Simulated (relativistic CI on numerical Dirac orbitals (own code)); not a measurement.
## Inner-shell lines of Es88+

Computed by Dirac-Coulomb-Breit CI, orbitals from a KLI potential per configuration, a model potential for QED, valence Slater integrals scaled by 0.9 (own radial code, finite nucleus).

CI space (outside the closed core 1s2 2p6): 2s2.3s, 2s.3s.3p, 2s.3s.4p, 2s2.3p, 2s.3p.4p, 2s.3p2. Levels of other configurations are missing.

The table holds the strongest lines. The upper levels have an inner-shell vacancy. Auger decay, open to those above the ionisation limit, is not computed, and radiative decays to configurations outside the model are missing too. Absolute energies can be off by a few tenths of a per cent, and at this charge the scaling can make term splittings too narrow, so close lines can change order. LS names give the leading component, which can be well under half, for lower levels too. Brackets number the levels in order of energy.

```csv
E (eV),Upper,Lower,A (s⁻¹),gA (s⁻¹)
21372.0,2s.3s.3p 4P°_3/2 [5],2s2.3s 2S_1/2 [1],1.65e+15,6.60e+15
21378.3,2s.3p2 4P_3/2 [12],2s2.3p 2P°_3/2 [3],9.93e+14,3.97e+15
21383.2,2s.3p2 4P_1/2 [7],2s2.3p 2P°_1/2 [2],2.62e+15,5.23e+15
21386.2,2s.3p2 2P_1/2 [13],2s2.3p 2P°_3/2 [3],1.74e+15,3.49e+15
21388.3,2s.3p2 2D_5/2 [14],2s2.3p 2P°_3/2 [3],1.72e+15,1.03e+16
21398.7,2s.3p2 2D_3/2 [15],2s2.3p 2P°_3/2 [3],7.59e+14,3.04e+15
21424.7,2s.3s.3p 2P°_1/2 [6],2s2.3s 2S_1/2 [1],1.16e+15,2.31e+15
22956.4,2s.3p2 2P_1/2 [13],2s2.3p 2P°_1/2 [2],1.46e+15,2.92e+15
22962.0,2s.3s.3p 2P°_3/2 [9],2s2.3s 2S_1/2 [1],1.34e+15,5.36e+15
22968.9,2s.3p2 2D_3/2 [15],2s2.3p 2P°_1/2 [2],1.39e+15,5.56e+15
22970.7,2s.3p2 4P_5/2 [16],2s2.3p 2P°_3/2 [3],3.73e+14,2.24e+15
22982.3,2s.3p2 2P_3/2 [17],2s2.3p 2P°_3/2 [3],2.17e+15,8.66e+15
22992.9,2s.3s.3p 2P°_1/2 [10],2s2.3s 2S_1/2 [1],1.31e+15,2.63e+15
23004.1,2s.3p2 2S_1/2 [18],2s2.3p 2P°_3/2 [3],1.09e+15,2.19e+15
28027.8,2s.3p.4p 4D_3/2 [22],2s2.3p 2P°_1/2 [2],6.28e+14,2.51e+15
28052.4,2s.3s.4p 4P°_3/2 [20],2s2.3s 2S_1/2 [1],6.72e+14,2.69e+15
28062.9,2s.3p.4p 2D_5/2 [34],2s2.3p 2P°_3/2 [3],6.51e+14,3.90e+15
28689.6,2s.3p.4p 2D_3/2 [32],2s2.3p 2P°_1/2 [2],6.12e+14,2.45e+15
28700.3,2s.3s.4p 2P°_3/2 [26],2s2.3s 2S_1/2 [1],4.62e+14,1.85e+15
28709.3,2s.3p.4p 2D_5/2 [40],2s2.3p 2P°_3/2 [3],6.81e+14,4.08e+15
```

The calculation behind this took 0.54 s of wall time on one thread (processor not recorded).
